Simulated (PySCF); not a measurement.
(E)-1-chloro-2-fluoroprop-1-ene (C3H4ClF), SMILES C/C(F)=C\Cl. Atoms are numbered in the order given.

```xyz
9

C     -1.3740    -1.1265     0.0000
C      0.0905    -0.8702     0.0000
F      0.8427    -1.9960     0.0000
C      0.7468     0.3083     0.0000
Cl    -0.0559     1.8449     0.0000
H     -1.6617    -1.7195     0.8933
H     -1.9360    -0.1758     0.0000
H     -1.6617    -1.7195    -0.8933
H      1.8452     0.3465     0.0000
```
Charge 0, spin multiplicity 1.

Coordinates come from a PBE-D3(BJ)/def2-SVP optimisation.

Two levels are set side by side: PBE/pcSseg-1 (PySCF) and KT2/pcSseg-1 (PySCF). GIAO shifts against CFCl3 (¹⁹F), HCl (³⁵Cl), TMS (¹H), TMS (¹³C) at the same level; non-relativistic, no solvent, atoms listed together averaged. Without spin–orbit terms, shifts of atoms bonded to Cl or Br come out too high at both levels. Differences are taken from unrounded values.

```tsv
quantity	PBE
δ(¹³C) of C1 (ppm)	18.8
δ(¹³C) of C2 (ppm)	174.2
δ(¹⁹F) of F3 (ppm)	-114.4
δ(¹³C) of C4 (ppm)	116.6
δ(³⁵Cl) of Cl5 (ppm)	166.1
δ(¹H) of H9 (ppm)	6.31
```

Problem. These are the PBE values. What does KT2 give? (Estimate from the structure and the level; the computed values follow.)

Solution. 
```json
[
 {"quantity": "δ(¹³C) of C1 (ppm)", "KT2": "18.2", "PBE minus KT2": "0.6"},
 {"quantity": "δ(¹³C) of C2 (ppm)", "KT2": "166.4", "PBE minus KT2": "7.9"},
 {"quantity": "δ(¹⁹F) of F3 (ppm)", "KT2": "-128.2", "PBE minus KT2": "13.8"},
 {"quantity": "δ(¹³C) of C4 (ppm)", "KT2": "109.9", "PBE minus KT2": "6.7"},
 {"quantity": "δ(³⁵Cl) of Cl5 (ppm)", "KT2": "154.1", "PBE minus KT2": "12.0"},
 {"quantity": "δ(¹H) of H9 (ppm)", "KT2": "6.26", "PBE minus KT2": "0.05"}
]
```

Rough cost on one machine, each run with all the roots and properties that it gave: KT2 against PBE within a factor of 2.
